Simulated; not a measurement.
Species: Fr2+. Configuration: [Hg] 6p5 (the NIST ground configuration). Calculated with a radial shooting solver on a logarithmic mesh with Libxc functionals: scalar-relativistic Kohn-Sham, RPBE, spin-polarised, spherical densities, finite nucleus; open shells are filled with parallel spins first (spin-orbit coupling, left out, can overturn this in heavy ions); Fermi nuclear charge, rms radius 5.6951 fm.

X-ray form factor f0, the Fourier transform of the density (f0(0) = 85):

sin(theta)/lambda (1/angstrom),f0 (electrons)
0.05,83.976
0.1,81.189
0.15,77.320
0.2,73.071
0.25,68.914
0.3,65.051
0.4,58.248
0.5,52.383
0.6,47.262
0.8,39.038
1,32.844
1.25,26.770
1.5,22.060
2,16.286

Cost: the calculation behind this took 0.3 s of wall time on one thread (processor not recorded).
